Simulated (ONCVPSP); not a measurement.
**Nd: variants of one ONCV potential**

Base potential:

| Property | Result |
| --- | --- |
| Element | neodymium |
| Generator | ONCVPSP 4.0.1 |
| Type | optimised norm-conserving Vanderbilt (ONCV) |
| Functional | LDA (Perdew-Zunger) |
| Relativity | scalar-relativistic |
| Frozen core | [Kr] 4d10 |
| Valence charge | 14 |
| Reference configuration | 4f4 5s2 5p6 6s2 |
| Partial waves | 5s+6s: rc 2.15 bohr, ncon 3, nbas 6, qcut 7.2 1/bohr, 2 projectors; 5p: rc 1.85 bohr, ncon 4, nbas 8, qcut 3.8 1/bohr, 2 projectors, debl 3.1 Ha; d scattering state at 0.02 Ha: rc 2.20 bohr, ncon 4, nbas 9, qcut 4.9 1/bohr, 1 projector; 4f: rc 1.05 bohr, ncon 4, nbas 9, qcut 19.3 1/bohr, 2 projectors, debl 1.5 Ha |
| Local potential | polynomial inside 0.80 bohr (lpopt 5, dvloc0 -1 Ha) |
| Core correction | none |

In the d channel the program set the typed energies aside and used 0.050 Ha.

All-electron outer shells of the reference configuration (LDA (Perdew-Zunger), scalar-relativistic, ld1.x):

| shell | level (eV) | outermost node (bohr) | outermost maximum (bohr) |
| --- | --- | --- | --- |
| 5s | -40.57 | 0.72 | 1.32 |
| 5p | -22.16 | 0.77 | 1.50 |
| 6s | -3.64 | 1.77 | 3.74 |
| 4f | -1.94 | – | 0.67 |

Cutoffs, loose and tight: the cutoffs (Ha) at which the residual kinetic energy of the hardest occupied pseudo-wave falls to 1 and 0.1 mHa per electron. They do not see the model core or the augmentation charge, which bear on the density cutoff. Test errors are all-electron minus pseudo excitation energies from the reference, over the configurations 4f4 5s2 5p6 6s1; 4f4 5s2 5p6 6s0; 4f3 5s2 5p6 6s0; 4f4 5s2 5p6 6s0 6p1. A dash means not determined; rows that change the core or the reference have their own tests.

A true bound ghost makes a file unfit for plane-wave use even where its test errors are small: the radial tests pick states by their node count and pass the ghost by.

```csv
change,outcome,"cutoff, loose","cutoff, tight",bound ghosts,GHOST(+) flags above zero,largest test error (meV)
base,"generated, projector energies reset by the program",135 Ha,162 Ha,"s, p, d",s,tests left out (the all-electron energies of this program are off by 10 to 40 meV for near-neutral 4f atoms)
d: rc 2.72,"generated, projector energies reset by the program",135 Ha,162 Ha,"s, p, d",s,tests left out (the all-electron energies of this program are off by 10 to 40 meV for near-neutral 4f atoms)
functional Wu-Cohen,"generated, projector energies reset by the program",125 Ha,157 Ha,"s, p, d",s,tests left out (the all-electron energies of this program are off by 10 to 40 meV for near-neutral 4f atoms)
"all radii scaled by about 0.86 (s 1.86, p 1.60, d 1.90, f 0.90 bohr); local potential polynomial inside 0.68 bohr (lpopt 5, dvloc0 -1 Ha)","failed: ERROR pspot: first pseudo wave function has node, program will stop",–,–,–,–,–
```

(1) What comes out with this change to the base: fully relativistic?

(2) What comes out with this change to the base: reference 4f4 5s2 5p6 5d0.5 6s1.5; wave d scattering state at 0.02 Ha: rc 2.20 bohr, ncon 4, nbas 9, qcut 4.9 1/bohr, 1 projector becomes 5d: rc 2.20 bohr, ncon 4, nbas 9, qcut 4.9 1/bohr, 1 projector?

(3) What comes out with this change to the base: local potential polynomial inside 0.80 bohr (lpopt 5, dvloc0 4 Ha)?

## Answers

(1) outcome: generated, projector energies reset by the program; cutoff, loose: 138 Ha; cutoff, tight: 175 Ha; bound ghosts: s, p3/2, d5/2, p1/2, d3/2; GHOST(+) flags above zero: s; largest test error (meV): tests left out (the all-electron energies of this program are off by 10 to 40 meV for near-neutral 4f atoms).

(2) outcome: failed: sratom123: lschfb convergence ERROR n,l,iter= 4 3 4. Cause: the all-electron bound-state solver failed for one shell.

(3) outcome: generated, projector energies reset by the program; cutoff, loose: 135 Ha; cutoff, tight: 162 Ha; bound ghosts: s, p; GHOST(+) flags above zero: d; largest test error (meV): tests left out (the all-electron energies of this program are off by 10 to 40 meV for near-neutral 4f atoms).

Cost: 6 of the runs behind this (ONCVPSP; 1 unconverged or failed) lasted 0.19 to 7.3 s of wall time each (median 4.5 s), on one thread (processor not recorded).
